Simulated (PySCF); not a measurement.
Order these species by their calculated properties.

Species are written as SMILES; each is one conformer at its optimised geometry, gas phase (atoms past krypton carry core potentials, spin–orbit coupling is left out). Electronic properties by PySCF.

The conformers computed, where there is a choice (atom-mapped SMILES and torsion angles):
- `[CH2:1]=[CH:2][O:3][C:4](=[O:5])[CH2:6][C:7](=[CH2:8])[CH3:9]`: C1–C2–O3–C4 180°, C2–O3–C4–O5 0°, O3–C4–C6–C7 -174°, C4–C6–C7–C8 114°
- `[BH2:1][NH:2][GeH2:3][CH2:4][GeH3:5]`: B1–N2–Ge3–C4 -44°, N2–Ge3–C4–Ge5 -50°
- `[BH3-:1][N+:2]#[C:3][CH2:4][C:5](=[O:6])[N:7]([CH3:8])[CH3:9]`: C3–C4–C5–O6 -122°, C4–C5–N7–C8 1°
- `[NH3+:1][BH2-:2][OH:3]`: H–O3–B2–N1 109°
- `[CH3:1][C:2]([CH3:3])([CH3:4])[C:5](=[O:6])[OH:7]`: C1–C2–C5–O6 -1°, H–O7–C5–C2 180°
- `[CH3:1][C:2](=[O:3])[c:4]1[cH:5][cH:6][c:7]([F:8])[cH:9][cH:10]1`: C1–C2–C4–C5 180°

The conformers of `C=C1CC[C@@H](OC=O)C1` and `CC(=O)N[C@@H]1CN[SiH2]C1` aren't listed.

**Question.** Rank by electronic spatial extent ⟨r²⟩ about the centre of nuclear charge, highest first (PBE0/def2-SVPD at PBE0-D3(BJ)/def2-SVP geometries).
A. `C(=C)OC(CC(C)=C)=O`
B. `FC1(F)C(F)(F)C1(F)F`
C. `B[NH][GeH2][CH2][GeH3]`
D. `[CH3][Mg][Se]C`
E. `[BH3-][N+]#CCC(=O)N(C)C`

**Answer.** A (1672 bohr²), E (1513 bohr²), C (1312 bohr²), D (946 bohr²), B (889 bohr²).

**Question.** Rank by smallest rotational constant, highest first (PBE0-D3(BJ)/def2-SVP).
A. `[S]=[W]([Cl])([Cl])([Cl])[Cl]`
B. `CC(C)(C)C(=O)O`
C. `[NH3+][BH2-]O`
D. `B[NH][GeH2][CH2][GeH3]`

**Answer.** C (7.316 GHz), B (2.004 GHz), D (0.811 GHz), A (0.730 GHz).

**Question.** Rank by lowest singlet excitation, lowest first (TDDFT PBE0/def2-SVPD at PBE0-D3(BJ)/def2-SVP geometries).
A. `C1C(CC[C@H]1OC=O)=C`
B. `CC(=O)C1=CC=C(F)C=C1`
C. `[S]=[W]([Cl])([Cl])([Cl])[Cl]`
D. `C#CC(C)=C=S`
E. `C=COC(=O)CC(=C)C`
F. `B[NH][GeH2][CH2][GeH3]`
G. `FC1(F)C(F)(F)C1(F)F`

**Answer.** D (2.14 eV), C (2.71 eV), B (3.87 eV), E (5.56 eV), A (5.95 eV), F (6.69 eV), G (7.32 eV).

**Question.** By how much do the two ends of that ranking differ?

**Answer.** By 5.18 eV, between `FC1(F)C(F)(F)C1(F)F` and `C#CC(C)=C=S`.

**Question.** Rank by lowest triplet excitation (Tamm–Dancoff), lowest first (TDA PBE0/def2-SVPD at PBE0-D3(BJ)/def2-SVP geometries).
A. `FC1(C(C1(F)F)(F)F)F`
B. `[S]=[W]([Cl])([Cl])([Cl])[Cl]`
C. `N1[SiH2]C[C@H](NC(=O)C)C1`
D. `B[NH][GeH2][CH2][GeH3]`
E. `CC(=O)c1ccc(F)cc1`
F. `C(=S)=C(C#C)C`
G. `[CH3][Mg][Se]C`

**Answer.** F (1.80 eV), B (2.30 eV), E (3.36 eV), G (3.81 eV), C (5.17 eV), D (5.68 eV), A (6.64 eV).

**Question.** Rank by dipole moment, lowest first (PBE0/def2-SVPD at PBE0-D3(BJ)/def2-SVP geometries).
A. `FC1(F)C(F)(F)C1(F)F`
B. `[CH3][Mg][Se]C`
C. `[S]=[W]([Cl])([Cl])([Cl])[Cl]`
D. `[BH3-][N+]#CCC(=O)N(C)C`

**Answer.** A (0.00 D), C (1.09 D), B (1.68 D), D (5.96 D).

**Question.** Rank by HOMO energy, highest first (PBE0/def2-SVPD at PBE0-D3(BJ)/def2-SVP geometries).
A. `CC(CC(=O)OC=C)=C`
B. `[BH3-][N+]#CCC(=O)N(C)C`
C. `[S]=[W]([Cl])([Cl])([Cl])[Cl]`
D. `FC1(F)C(F)(F)C1(F)F`
E. `CC(=O)N[C@@H]1CN[SiH2]C1`
F. `[CH3][Mg][Se]C`
G. `CC(=O)C1=CC=C(F)C=C1`

**Answer.** F (-6.14 eV), E (-6.90 eV), A (-7.32 eV), G (-7.53 eV), B (-7.70 eV), C (-8.87 eV), D (-9.64 eV).

**Question.** Give the two extremes of that set in hartree.

**Answer.** `FC1(F)C(F)(F)C1(F)F`: -0.354 Eh; `[CH3][Mg][Se]C`: -0.226 Eh.

Wall-clock times: PBE0-D3(BJ)/def2-SVP geometry optimisation (4 runs, 6 to 17 atoms), 11 s to 4.1 min each; TDDFT PBE0/def2-SVPD (10 runs, 6 to 21 atoms), 25 s to 18 min each. They ran on one thread of AMD EPYC or Intel Xeon Platinum 8581C (where recorded). The times give a sense of scale, and aren't a controlled comparison. Some hosts were shared, so the times are rough.
